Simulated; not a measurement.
Q: These are the eigenvalues of the occupied orbitals of an atom or ion with whole-number occupations (hartree). All-electron calculation, scalar-relativistic Kohn-Sham, PBEsol, spin-polarised, spherical densities, finite nucleus; Fermi nuclear charge, rms radius of each element as measured or else 0.836 A^(1/3) + 0.57 fm. Program: a radial shooting solver on a logarithmic mesh with Libxc functionals.

orbital  eigenvalue
1s        -4039.044
2s        -750.1008
2p        -628.4850
3s        -188.9328
3p        -154.9560
3d        -124.3491
4s        -48.40725
4p        -37.29016
4d        -25.72509
4f        -13.34006
5s        -11.62002
5p         -8.22489
5d         -4.55998
6s         -2.88260
6p         -2.02512

Which element is it, and in what charge state? The configuration may be excited. Open shells, if any, are filled with parallel spins first.

A: Z = 90, thorium, charge +4: Th4+ in [Rn]. The list shows which subshells hold electrons but not how many an open one holds; the 1s level, -4039 hartree, gives Z - s = 89.9 by -(Z - s)^2/2, which with screening and relativity narrows Z to a few neighbours, and the depths of the outer levels then fix element, charge and occupations together.

Cost: the calculation behind this needed 0.27 s of wall time on one thread (processor not recorded).
